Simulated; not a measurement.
Ni(dadMe)Me2 (C6H14N2Ni). The state is a triplet with charge 0. Geometry PBE-D4/def2-SVP; atoms count from 1.

Cartesian coordinates in Å:
```
Ni 0.503 0.304 -0.350
N 0.185 -1.144 0.908
C 0.938 -2.365 1.047
C -0.775 -0.822 1.784
C -1.470 0.392 1.553
N -1.030 1.142 0.541
C -1.745 2.330 0.147
H 0.870 -2.974 0.119
H 0.571 -2.983 1.897
H 2.018 -2.159 1.210
H -1.003 -1.473 2.648
H -2.327 0.702 2.179
H -2.571 2.580 0.850
H -1.062 3.205 0.089
H -2.188 2.206 -0.867
C -0.139 0.503 -2.161
H -1.223 0.272 -2.150
H 0.390 -0.107 -2.916
H 0.023 1.586 -2.367
C 2.239 -0.225 -0.972
H 2.876 -0.260 -0.057
H 2.667 0.516 -1.679
H 2.253 -1.224 -1.453
```

At PBE0-D4/def2-TZVP a singlet of charge 0 lies 0.15 eV below the triplet, each at its own geometry.

Q: Estimate the Mulliken populations from the PBE0/def2-TZVP orbitals of the program.

A: 
```tsv
atom	charge (e)	spin (α − β)	d electrons
Ni1	0.24	1.11	8.46
N2	-0.08	0.33	–
C3	-0.31	-0.02	–
C4	-0.07	0.18	–
C5	-0.08	0.16	–
N6	-0.05	0.28	–
C7	-0.31	-0.02	–
H8	0.14	0.01	–
H9	0.11	0.00	–
H10	0.13	0.01	–
H11	0.11	-0.01	–
H12	0.11	-0.01	–
H13	0.12	0.00	–
H14	0.13	0.01	–
H15	0.14	0.02	–
C16	-0.57	0.01	–
H17	0.13	0.00	–
H18	0.13	0.00	–
H19	0.13	0.01	–
C20	-0.55	-0.09	–
H21	0.12	0.00	–
H22	0.13	0.00	–
H23	0.13	0.00	–
```
Mulliken values depend strongly on the basis.

Q: Where does the spin sit?

A: Summed by element: Ni 1.11, N 0.61, C 0.23, H 0.05, of 2 unpaired in all. Largest on single atoms: Ni1 1.11, N2 0.33, N6 0.28.

Q: And the Mayer bond orders between heavy atoms (over 0.3)?

A: Ni1–N2 0.70 (1.94 Å); Ni1–N6 0.59 (1.96 Å); Ni1–C16 0.85 (1.93 Å); Ni1–C20 0.77 (1.92 Å); N2–C3 0.98 (1.44 Å); N2–C4 1.47 (1.34 Å); C4–C5 1.39 (1.42 Å); C5–N6 1.49 (1.33 Å); N6–C7 0.96 (1.44 Å).
